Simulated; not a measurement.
A set of 12 reactions (ligand exchange), with CCSD(T)/CBS values in kJ/mol:

```json
{"reaction": "`BC(O)=[Se]` + `CB[SiH2]S` → `BS[SiH2]BC` + `OC=[Se]`", "ΔE": "-45.1"}
{"reaction": "`FBBCl` + CH₃SH → `CSBCl` + `BF`", "ΔE": "-117.5"}
{"reaction": "`FC(I)[SiH2]Cl` + `C=CNC` → `C=CN(C)[SiH2]Cl` + `FCI`", "ΔE": "-86.3"}
{"reaction": "`[SiH3][SiH2]I` + `OBF` → `FBO[SiH2][SiH3]` + HI", "ΔE": "11.3"}
{"reaction": "`C=[C]([AlH2])[SnH3]` + `[SiH3][SeH]` → `[AlH2][Se][SiH3]` + `C=[CH][SnH3]`", "ΔE": "-119.6"}
{"reaction": "`BC[SiH2]O` + `C[Si](N)(O)F` → `BN[Si](C)(O)F` + `C[SiH2]O`", "ΔE": "-118.5"}
{"reaction": "`B[CH2][AlH][OH]` + CH₃NH₂ → `C[NH][AlH][OH]` + `BC`", "ΔE": "-51.9"}
{"reaction": "`C[SiH2][B](C)[AlH2]` + `CSS` → `C[SiH2]SSC` + `C[BH][AlH2]`", "ΔE": "-79.3"}
{"reaction": "`B[Si](O)(F)[SiH3]` + `[OH][Al]([SH])[Cl]` → `[SiH3][O][Al]([SH])[Cl]` + `B[SiH](O)F`", "ΔE": "-115.7"}
{"reaction": "`[OH][Al]([OH])[O][SiH3]` + `N[CH2][GeH3]` → `[SiH3]N[CH2][GeH3]` + `[OH][Al]([OH])[OH]`", "ΔE": "62.1"}
{"reaction": "`N=C(O)[NH][AlH2]` + `NC[SiH2]N` → `NC[SiH2][NH][AlH2]` + `N=C(N)O`", "ΔE": "4.8"}
{"reaction": "`F[Si](F)(Cl)[GeH3]` + `[OH][GeH2][F]` → `[F][GeH2][O][GeH3]` + `F[SiH](F)Cl`", "ΔE": "-24.5"}
```

Computed with an electronic-structure code on PBE0-D4/def2-TZVP structures; ΔE is electronic, products minus reactants. CCSD(T)/CBS adds triple-zeta CCSD(T) − MP2 to the extrapolated MP2 energy (def2 sets, frozen cores). This one scheme is used for every species. Functionals use def2-TZVPP. B3LYP here is the variant with VWN-RPA as its local correlation; programs differ in this. def2 core potentials past Kr. For Ge, I, Se, Sn outer-core shells are correlated without core-valence functions, which leaves a few kJ/mol of doubt a bond. Scalar relativity is left out up to krypton. One conformer a species, not always the lowest. Close contacts that the SMILES don't draw, and that count in the energies: Se···B 2.31 Å in `BC(O)=[Se]`.

(1) Give the mean, mean absolute and largest difference (level minus CCSD(T)/CBS, kJ/mol) for: PBE-D4, r2SCAN-D4, PBE0-D4, B3LYP-D4, ωB97M-V, PBE0, B3LYP, HF/def2-TZVPP, SCS-MP2/def2-TZVPP, CCSD/def2-TZVPP, CCSD(T)/def2-TZVPP, SCS-MP2/def2-QZVPP, HF/CBS(def2), CCSD/CBS(def2). (Best estimate.)

The largest T1 diagnostic in the set is 0.019, for `BC(O)=[Se]` (customary mark 0.02).

CCSD(T)/CBS is a level of theory with its own doubt, and the functionals carry their triple-zeta basis error, so these figures describe this set and don't rank the functionals.

## Answers

(1) The program gave:
```tsv
level	mean	mean absolute	largest
PBE-D4	8.2	10.2	32.2
r2SCAN-D4	2.5	4.0	11.1
PBE0-D4	5.6	6.7	20.5
B3LYP-D4	0.2	3.0	-8.3
ωB97M-V	0.5	1.8	5.8
PBE0	6.2	7.2	19.2
B3LYP	1.1	3.7	-7.5
HF/def2-TZVPP	-7.7	12.9	-32.8
SCS-MP2/def2-TZVPP	-5.0	5.9	-15.6
CCSD/def2-TZVPP	-1.6	3.8	-9.9
CCSD(T)/def2-TZVPP	-1.1	2.4	-7.8
SCS-MP2/def2-QZVPP	-4.5	5.3	-14.8
HF/CBS(def2)	-8.1	13.7	-35.8
CCSD/CBS(def2)	-0.5	1.9	4.6
```

Wall times of runs on species here (2 to 15 atoms): PBE-D4/def2-TZVPP single point (48 runs), 0.4 to 6.5 s each on 2 to 4 threads, plus one NVIDIA H100 GPU for 2 of the runs; r2SCAN-D4/def2-TZVPP single point (48 runs), 0.65 to 12 s each on 2 to 4 threads, plus one NVIDIA H100 GPU for 2 of the runs; MP2/def2-QZVPP single point (40 runs), 3.4 to 52 s each on 2 to 4 threads, plus one NVIDIA H100 GPU for 3 of the runs; PBE0-D4/def2-TZVP vibrational analysis (37 runs), 2.1 s to 2.7 min each on 2 to 4 threads, plus one NVIDIA H100 GPU for 2 of the runs. They ran on various AMD EPYC, Arm Neoverse and Intel Xeon processors (where recorded). Some hosts and some GPUs were shared with other jobs. The program was a development build.
